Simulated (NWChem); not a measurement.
System meant: Ga₂H₄Cl₂; SMILES of its parts [GaH2][Cl].[GaH2][Cl]

NWChem input:

```
start job
memory heap 200 mb stack 900 mb global 1100 mb
geometry units angstroms noautoz
  Ga     0.000000    -1.692446     0.000000
  Ga     0.000000     1.692446     0.000000
  Cl     1.697150     0.000000     0.000000
  H      0.000000    -2.301006     1.441894
  H      0.000000    -2.301006    -1.441894
  Cl    -1.697150     0.000000     0.000000
  H      0.000000     2.301006     1.441894
  H      0.000000     2.301006    -1.441894
end
basis spherical
  * library def2-svp
end
dft
  xc xpbe96 cpbe96
  iterations 4
  mulliken
end
task dft energy
```

End of the output:

```
    Atom       Charge   Shell Charges
 -----------   ------   -------------------------------------------------------
    1 Ga  31    31.03   2.00  2.00  1.94  0.78  0.34  5.99  5.84  1.04  0.77  7.74  2.04  0.57
    2 Ga  31    31.03   2.00  2.00  1.94  0.78  0.34  5.99  5.84  1.04  0.77  7.74  2.04  0.57
    3 Cl  17    16.84   2.00  1.96  1.04  0.74  5.82  2.25  3.03  0.01
    4 H    1     1.07   0.60  0.45  0.02
    5 H    1     1.07   0.60  0.45  0.02
    6 Cl  17    16.84   2.00  1.96  1.04  0.74  5.82  2.25  3.03  0.01
    7 H    1     1.07   0.60  0.45  0.02
    8 H    1     1.07   0.60  0.45  0.02

 center of mass
 --------------
 x =   0.00000000 y =   0.00000000 z =   0.00000000

 moments of inertia (a.u.)
 ------------------
        1516.214755956393           0.000000000000           0.000000000000
           0.000000000000         749.295471384660           0.000000000000
           0.000000000000           0.000000000000        2205.649849326370

     Multipole analysis of the density
     ---------------------------------

     L   x y z        total         alpha         beta         nuclear
     -   - - -        -----         -----         ----         -------
     0   0 0 0     -0.000000    -50.000000    -50.000000    100.000000

     1   1 0 0     -0.000000     -0.000000     -0.000000      0.000000
     1   0 1 0      0.000000      0.000000      0.000000      0.000000
     1   0 0 1      0.000000      0.000000      0.000000      0.000000

     2   2 0 0    -45.701522   -197.709382   -197.709382    349.717243
     2   1 1 0     -0.000000     -0.000000     -0.000000      0.000000
     2   1 0 1      0.000000      0.000000      0.000000      0.000000
     2   0 2 0    -42.529130   -376.174201   -376.174201    709.819272
     2   0 1 1      0.000000      0.000000      0.000000      0.000000
     2   0 0 2    -47.272989    -38.485396    -38.485396     29.697804

 ------------------------------------------------------------------------
 dft energy failed                                                                                  0
 ------------------------------------------------------------------------
 ------------------------------------------------------------------------
  current input line :
    21: task dft energy
 ------------------------------------------------------------------------
 ------------------------------------------------------------------------
 This type of error is most commonly associated with calculations not reaching convergence criteria
 ------------------------------------------------------------------------
 For more information see the NWChem manual at https://nwchemgit.github.io

0:dft energy failed:Received an Error in Communication
```

Question: What is wrong, and how is it mended?

Answer: Convergence was not reached. Cause: the SCF was allowed too few iterations. This input runs:
```
start job
memory heap 200 mb stack 900 mb global 1100 mb
geometry units angstroms noautoz
  Ga     0.000000    -1.692446     0.000000
  Ga     0.000000     1.692446     0.000000
  Cl     1.697150     0.000000     0.000000
  H      0.000000    -2.301006     1.441894
  H      0.000000    -2.301006    -1.441894
  Cl    -1.697150     0.000000     0.000000
  H      0.000000     2.301006     1.441894
  H      0.000000     2.301006    -1.441894
end
basis spherical
  Ga library def2-svp
  Cl library def2-svp
  H library def2-svp
end
dft
  xc xpbe96 cpbe96
  iterations 150
  mulliken
end
task dft energy
```
It converges to -4770.86677 Ha (PBE/def2-SVP).
